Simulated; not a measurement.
Bonds to the group Y in adamantane-like cage (HSn)3(YSn)O6. Isolated molecules, 0 K electronic values unless said otherwise. Each species was relaxed from one start; no search for lower structures was made at this level. In the def2 sets, heavy atoms carry core potentials. Strings in code marks are SMILES.

These are CAM-B3LYP-D3(BJ)/def2-SVP // B3LYP-D3(BJ)/def2-SVP values and carry that method's errors.

```json
[
 {"species": "cage radical left when Y is removed (adamantane-like cage (HSn)3(Sn)O6, doublet)", "dipole moment (D)": "0.03", "HOMO–LUMO gap (eV)": "–", "HOMO (eV)": "–"},
 {"species": "Y = methyl (adamantane-like cage (HSn)3(methylSn)O6)", "dipole moment (D)": "1.39", "HOMO–LUMO gap (eV)": "8.74", "HOMO (eV)": "-9.44"},
 {"species": "Y = n-butyl", "dipole moment (D)": "–", "HOMO–LUMO gap (eV)": "8.59", "HOMO (eV)": "-9.26"},
 {"species": "Y = trifluoromethyl (adamantane-like cage (HSn)3(trifluoromethylSn)O6)", "dipole moment (D)": "2.21", "HOMO–LUMO gap (eV)": "8.61", "HOMO (eV)": "-9.81"}
]
```
